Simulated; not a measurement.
```yaml
crystal:
  periodic: [false, false, false]
  atoms:
    - {symbol: C, position_ang: [-1.963944, 0.992800, 1.567275]}
    - {symbol: C, position_ang: [-1.082594, 0.030097, 0.778035]}
    - {symbol: C, position_ang: [-0.402576, -0.964421, 1.714191]}
    - {symbol: C, position_ang: [-0.138821, 0.831864, -0.144359]}
    - {symbol: O, position_ang: [-0.540362, 1.876429, -0.612441]}
    - {symbol: C, position_ang: [1.267197, 0.401362, -0.393096]}
    - {symbol: C, position_ang: [1.637030, -0.913126, -0.706011]}
    - {symbol: C, position_ang: [2.970623, -1.210393, -0.974049]}
    - {symbol: C, position_ang: [3.942017, -0.212223, -0.914333]}
    - {symbol: C, position_ang: [3.575434, 1.100181, -0.616104]}
    - {symbol: C, position_ang: [2.241559, 1.408889, -0.374583]}
    - {symbol: S, position_ang: [-2.174755, -1.001607, -0.295680]}
    - {symbol: C, position_ang: [-3.129822, 0.131881, -1.282953]}
    - {symbol: O, position_ang: [-1.306847, -1.752814, -1.208229]}
    - {symbol: O, position_ang: [-3.093559, -1.718633, 0.588069]}
    - {symbol: H, position_ang: [-2.369867, 1.784942, 0.926260]}
    - {symbol: H, position_ang: [-2.780524, 0.437891, 2.050343]}
    - {symbol: H, position_ang: [-1.360731, 1.475017, 2.351433]}
    - {symbol: H, position_ang: [-1.150075, -1.397510, 2.392692]}
    - {symbol: H, position_ang: [0.090700, -1.784765, 1.180676]}
    - {symbol: H, position_ang: [0.358349, -0.440379, 2.311360]}
    - {symbol: H, position_ang: [0.868212, -1.681681, -0.800318]}
    - {symbol: H, position_ang: [3.251400, -2.232381, -1.238673]}
    - {symbol: H, position_ang: [4.988824, -0.455485, -1.112593]}
    - {symbol: H, position_ang: [4.331888, 1.887394, -0.581036]}
    - {symbol: H, position_ang: [1.933816, 2.435511, -0.164991]}
    - {symbol: H, position_ang: [-3.661573, -0.517345, -1.991640]}
    - {symbol: H, position_ang: [-3.840766, 0.664981, -0.641769]}
    - {symbol: H, position_ang: [-2.460242, 0.823515, -1.807496]}
basis:
  gaussian: {orbitals: def2-TZVP}
magnetization: {spin_polarized: true, initial_magnetization: 2}
hamiltonian: {xc: pbe0, dispersion: d4}
scf: {omitted_lower_state_checks: [starts]}
output: {orbitals: {seedname: orbitals}}
```

```sh
$ dft run in.yaml --threads 4 --pin off --events-out ev --progress --plain --max-ram 6963MiB
```

Does this run fit into the memory that it is given?

No. It has 555 basis functions, and the program plans for 10 GiB where 7 GiB are given.

Time and hardware: the PBE0-D4/def2-TZVP single point behind this (29 atoms in its input) lasted 26 s of wall time on 4 threads of AMD EPYC 7R43. The host was shared, so the time is rough. The program was a development build.
